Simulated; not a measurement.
A made-up structure of CH2OSSi, singlet:

C1  (0.565, -0.252, -2.043)
Si2  (0.641, 0.225, -0.466)
S3  (-0.772, -0.631, 0.867)
O4  (-0.374, 0.092, 2.311)
H5  (0.873, -0.307, -3.075)
H6  (1.553, 0.935, 0.359)
(Å)

It is relaxed with PBE-D4/def2-SVP and then PBE0-D4/def2-TZVP. Atoms count as bonded within 1.22 times the sum of their covalent radii (H–H: 0.88 Å). The end point is not checked to be a true minimum.

(1) Does its bonding change? (Judge from chemistry; the calculation decides.)

## Answers

(1) The calculation gives: Yes. Formed: C1–S3; broken: Si2–S3.

Where it ends: The first stage lowers the energy by 2.80 eV in 23 steps. It ends as CH₂OSSi ([O][S][CH][SiH]):
C1  (0.370, 0.088, -0.488)
Si2  (2.124, 0.043, 0.166)
S3  (-0.611, -0.718, 0.511)
O4  (-2.023, -0.774, 0.145)
H5  (-0.034, 0.554, -1.385)
H6  (2.660, 0.869, -0.997)
(Å)

Labels in which every atom is bracketed show which atoms are joined, not bond orders.

For scale, one of the runs: PBE0-D4/def2-TZVP relaxation, 148 basis functions, launched by `dft run in.yaml --threads 2 --pin off --events-out ev --progress --plain --max-ram 4352MiB`. Hardware: 2 CPU threads of an Arm Neoverse V2, shared host. Wall time about 22 s.
